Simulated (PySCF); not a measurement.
## C₆ coefficients of unlike pairs at MN15

Calculated with PySCF 2.14 from the dipole response of each species, C₆(A,B) = (3/π) ∫ α_A(iu) α_B(iu) du, in atomic units, from isotropic polarisabilities. For ions this is the dispersion term alone; charge-induced terms of lower order in 1/R come first.

```tsv
species	configuration	basis	relativity	α (bohr³)	C₆ (like pair)
Rb+	[Kr] (1S)	aug-cc-pwCVTZ-X2C with one added diffuse shell each of s, p, d, f type (11s10p8d4f)	spin-free X2C	9.160	53.28
Au(2+)	[Xe] 4f14 5d9 (2D)	aug-cc-pwCVTZ-PP with ECP60MDF (8s8p7d4f3g)	core potential	8.935	58.03
At	[Xe] 4f14 5d10 6s2 6p5 (2P)	aug-cc-pwCVTZ-DK3 (11s10p8d5f1g)	spin-free X2C	39.67	482.9
I(2+)	[Kr] 4d10 5s2 5p3 (4S)	def2-TZVPPD with the def2 core potential (28 electrons) (7s6p4d2f)	core potential	13.24	89.57
```

Q: Estimate C₆ for Au(2+) with Rb+.

A: The integral gives 55.10. The combination rule 2 C_A C_B / (C_A α_B/α_A + C_B α_A/α_B) gives 55.48 and the geometric mean 55.61.

No spin-orbit coupling is included.

The other pairs:

```
         pair     C₆
   I(2+), Rb+  68.75
    I(2+), At  203.4
      At, Rb+  153.5
   At, Au(2+)  155.6
I(2+), Au(2+)  70.89
```
